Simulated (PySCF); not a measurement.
Precursor series Hf NH2-N(CH3)2. Gas-phase values, no solvent. One relaxed conformer stands for each flexible species; it need not be the lowest.

Level of theory: PBE-D3(BJ)/def2-TZVP // PBE-D3(BJ)/def2-SVP in PySCF 2.14.0. 

```csv
species,charge on the central atom (Mulliken) (e),coordination number,HOMO–LUMO gap (eV)
0 of 4 NH2 replaced by N(CH3)2 ([Hf(NH2)4]),(withheld),(withheld),(withheld)
2 of 4 NH2 replaced by N(CH3)2 ([Hf(NH2)2(N(CH3)2)2]),1.01,6,4.16
3 of 4 NH2 replaced by N(CH3)2 ([Hf(NH2)(N(CH3)2)3]),0.88,7,4.13
4 of 4 NH2 replaced by N(CH3)2,0.71,8,4.01
```

Problem. Complete the blanks.

Solution. 
- 0 of 4 NH2 replaced by N(CH3)2 ([Hf(NH2)4]), charge on the central atom (Mulliken) (e): 1.21
- 0 of 4 NH2 replaced by N(CH3)2 ([Hf(NH2)4]), coordination number: 4
- 0 of 4 NH2 replaced by N(CH3)2 ([Hf(NH2)4]), HOMO–LUMO gap (eV): 4.70
